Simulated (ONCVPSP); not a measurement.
**Pseudopotentials across the periodic table**

Generated with ld1.x 7.5 (TM, RRKJ, ultrasoft, PAW), atompaw 4.2 or ONCVPSP 4.0.1. The cutoff is in Ry: for ld1.x and atompaw files where the sum of valence levels is converged to 10 mRy in a Bessel basis, for ONCV files where the hardest occupied wave has 1 mHa per electron of residual kinetic energy. The error is the largest all-electron minus pseudo excitation energy over each file’s own test configurations (ionisations up to +4, promotions, holes and added fractions of an electron), all of which were solved. The labels leave out finer settings (local radius, basis sizes, second energies), which also bear on the numbers. Spin-polarised tests are not counted. The rows are a selection from randomly drawn settings: files with unsolved tests, undetermined cutoffs or missed reference levels are left out.

A true bound ghost makes a file unfit for plane-wave use even where its test errors are small: the radial tests pick states by their node count and pass the ghost by.

| element | potential | cutoff (Ry) | largest error (meV) | bound ghosts |
| --- | --- | --- | --- | --- |
| C | ONCV, LDA (Perdew-Zunger), scalar-relativistic, rc 1.10/1.90/1.90 (spd), local smoothed, core correction no, reference 2s2 2p2, qcut 5.6/7.9/4.7, projectors 2/2/2 | 39 | +555 | none |
| V | ONCV, PW91, scalar-relativistic, rc 2.75/2.80/1.60 (spd), local d, core correction yes, reference 3d3 4s2, qcut 2.8/2.7/10.4, projectors 2/3/0 | 76 | -601 | s, p |
| Zr | ONCV, LDA (Perdew-Wang 92), scalar-relativistic, rc 2.35/2.55/3.10 (spd), local smoothed, core correction yes, reference 4s2 4p6 4d2 5s1.5 5p0.5, qcut 5/4.7/5.6, projectors 2/3/1 | 19 | +13 | p |
| I | ONCV, PBE, fully relativistic, rc 1.75/1.75 (sp), local s, core correction yes, reference 5s2 5p4, qcut 3.2/5, projectors 0/2 | 89 | -79 | none |
| Xe | ONCV, LDA (Perdew-Wang 92), scalar-relativistic, rc 1.25/1.35/1.00 (spd), local smoothed, core correction yes, reference 4s2 4p6 4d10 5s2 5p6, qcut 8.8/9.8/15.6, projectors 2/2/1 | 124 | -18 | none |
| Ba | ONCV, LDA (Perdew-Zunger), scalar-relativistic, rc 2.16/2.16/2.36 (spd), local smoothed, core correction yes, reference 5s2 5p6 6s1.5 6p0.5, qcut 3.9/5.8/3.8, projectors 2/2/3 | 26 | -99 | none |
| Os | ONCV, LDA (Perdew-Wang 92), scalar-relativistic, rc 1.75/1.60/1.65/0.65 (spdf), local smoothed, core correction no, reference 4f14 5s2 5p6 5d6 6s2, qcut 6.7/8.3/5.4/24.5, projectors 2/2/2/2 | 550 | -17 | s, p |

Fill in the row for U: ONCV, PBE, scalar-relativistic, rc 2.35/2.35/2.85/1.85 (spdf), local smoothed, core correction no, reference 5f3 6s2 6p6 6d1 7s1.5, qcut 5.8/5.5/3.6/7.6, projectors 2/3/2/2.

cutoff 64 Ry, largest error -25 meV, bound ghosts: none.

Fill in the row for Ne: ONCV, LDA (Perdew-Wang 92), scalar-relativistic, rc 0.55/1.98 (sp), local smoothed, core correction no, reference 2s2 2p4.5, qcut 11.5/8.2, projectors 2/1.

cutoff 209 Ry, largest error +601 meV, bound ghosts: none.

Cost: 9 timed runs behind this needed 2.7 to 8 s of wall time each (median 4.5 s), on one thread (processor not recorded).
